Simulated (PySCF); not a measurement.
Peak assignment

Cartesian coordinates in Å; atom numbers follow the order of the lines, from 1:
```xyz
19

C    -3.4174    1.0455    0.3671
O    -2.2909    0.2935    0.7919
C    -1.1829    0.4069    0.0347
O    -1.1187    1.0991   -0.9466
C    -0.1145   -0.5030    0.5481
Si   -0.3815   -2.1920   -0.3530
C     1.2069   -0.0168    0.2600
C     2.3208    0.3679    0.0040
Si    4.0171    0.9566   -0.3902
F     4.9185    0.7173    0.9268
H    -3.6319    0.8454   -0.6847
H    -3.2288    2.1140    0.4893
H    -4.2473    0.7328    0.9959
H    -0.2474   -0.6451    1.6227
H     0.6712   -3.0812    0.1337
H    -0.2763   -1.9707   -1.7917
H    -1.7105   -2.6761    0.0221
H     4.0689    2.3916   -0.6243
H     4.6349    0.1236   -1.4133
```

Level of theory: geometry from GFN2-xTB, σ from GIAO-PBE0/pcSseg-1, in PySCF 2.14.0 with density-fitted response routines (non-relativistic Hamiltonian, gas phase, rapidly exchanging positions averaged, one conformer).

References, each an isolated molecule treated in the same way: TMS for 13C, 1H.

Question: Assign these signals to the numbered atoms. 13C{1H} NMR (computed): δ 178.2, 111.4, 88.9, 54.5, 26.2.

Answer: 
| δ (ppm) | atoms | environment | reason |
| --- | --- | --- | --- |
| 178.2 | C3 | ester carbonyl carbon | lone-pair donation from the attached heteroatom keeps it upfield of a ketone carbonyl |
| 111.4 | C7 | alkyne carbon | – |
| 88.9 | C8 | alkyne carbon | sp carbons lie upfield of alkene carbons because the cylindrical π system leaves one tensor component strongly shielded |
| 54.5 | C1 | methyl carbon bonded to O | the inductive effect lowers its shielding |
| 26.2 | C5 | sp3 CH bonded to Si, α to a carbonyl | the adjacent C=O deshields it moderately |

Question: Assign these signals to the numbered atoms. 1H NMR (400 MHz, computed): δ 5.22 (m, 1H), 5.19 (m, 1H), 4.17 (d, 3H), 3.90 (s, 3H), 3.47 (q, 1H).

Answer: 
```tsv
δ (ppm)	atoms	environment	reason
5.22	H19	hydrogen on a silicon bonded to C, F	–
5.19	H18	hydrogen on a silicon bonded to C, F	–
4.17	H15/H16/H17	hydrogen on a silicon bonded to C	–
3.90	H11/H12/H13	hydrogen on a methyl carbon bonded to O	its carbon carries O, hence the downfield position
3.47	H14	hydrogen on an sp3 CH bonded to Si, α to a carbonyl	–
```

H19 and H18 lie closer than the usual error of such a calculation, so a measured spectrum could show them in the other order.

Splittings by 19F in the carbon and heteronuclear signals aren't shown, as no couplings were computed. Shifts are as computed. Against solution values, carbons near 30 ppm lie about +3 ppm off and those near 130 ppm about +5 ppm. Of 1211 compounds with measured shifts, 218 miss one by over three times the rms of a fit or turn the order of signals round; such compounds aren't used in these exercises. No couplings were computed; multiplicities are counted from neighbouring protons, with m where these are inequivalent, close in shift, in a saturated or five-membered ring or joined by F or P, and br s for small geminal =CH2 splittings.

The PBE0/pcSseg-1 NMR shielding run behind this (19 atoms in its input) needed 88 s of wall time on one thread of Arm Neoverse N1, with a peak memory of 1 GiB. The host was shared, so the time is rough.
